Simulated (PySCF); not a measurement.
Numbering as in the mapped SMILES `[CH3:1][C:2]([CH3:3])([CH3:4])[C:5]#[C:6][C:7]1=[CH:8][CH:9]=[O+:10][BH2-:11][O:12]1` (H(Xn): hydrogen on atom n).

Method: GIAO PBE0/pcSseg-1 shieldings, geometry: PBE0-D3(BJ)/def2-SVP, in PySCF 2.14 (one computed conformer, non-relativistic Hamiltonian, one averaged value for each set of equivalent atoms, gas phase).

Referencing at the same level of theory: ¹³C (σ = 184.41 ppm) and ¹H (σ = 31.27 ppm) vs TMS; H2O for ¹⁷O (σ = 334.56 ppm); BF3·OEt2 for ¹¹B (σ = 100.73 ppm).

```tsv
atoms	nucleus	count	Hirshfeld charge	δ (ppm)
H(C1)/H(C3)/H(C4)	¹H	9	0.05	?
H(C9)	¹H	1	0.07	7.65
O12	¹⁷O	1	-0.11	282.5
C8	¹³C	1	-0.11	111.2
O10	¹⁷O	1	-0.11	280.1
C9	¹³C	1	0.12	184.8
C1/C3/C4	¹³C	3	-0.11	?
C5	¹³C	1	0.02	120.6
C7	¹³C	1	0.16	175.8
H(B11)	¹H	2	-0.10	3.74
H(C8)	¹H	1	0.05	?
C2	¹³C	1	0.04	28.9
C6	¹³C	1	-0.06	?
B11	¹¹B	1	0.04	-0.3
```

Estimate the values marked ?.

Results:


- C6: 82.8 ppm, alkyne carbon; the triple bond shields along its axis, which puts it between sp3 and sp2 carbons
- C1/C3/C4: 31.6 ppm, methyl carbon; saturated and bonded to C and H only
- H(C8): 5.61 ppm, hydrogen on a β carbon of an enol-ether or enamine type C=C; a vinylic proton, deshielded by the sp2 carbon and the C=C anisotropy
- H(C1)/H(C3)/H(C4): 1.30 ppm, hydrogen on a methyl carbon

Hydrogens on boron are broadened and split by ¹¹B (spin 3/2, 80 %) and 10B (spin 3). Shifts are as computed. Against solution values, carbons near 30 ppm lie about +2 ppm off and those near 130 ppm about +5 ppm (rms about the fit 1.9 ppm; single classes can miss by 10 ppm). Of 1328 compounds with measured shifts, 309 miss one by over three times the rms of a fit or turn the order of signals round; such compounds aren't used in these exercises. Signals without a measured value on file couldn't be tested in this way; 1H shifts scatter by 0.2 ppm about their fit, and single ones miss by 0.5 ppm. Unscaled 17O shifts of doubly bonded oxygen tend to come out too high, by tens of ppm or more. Experimental scales use liquid or dissolved standards, which lie at an offset from isolated H2O (liquid H2O: subtract about 36 ppm).

The PBE0/pcSseg-1 NMR shielding run behind this (25 atoms in its input) took 42 s on 2 threads of AMD EPYC 7B13, with a peak memory of 2.1 GiB. The host was shared, so the time is rough.
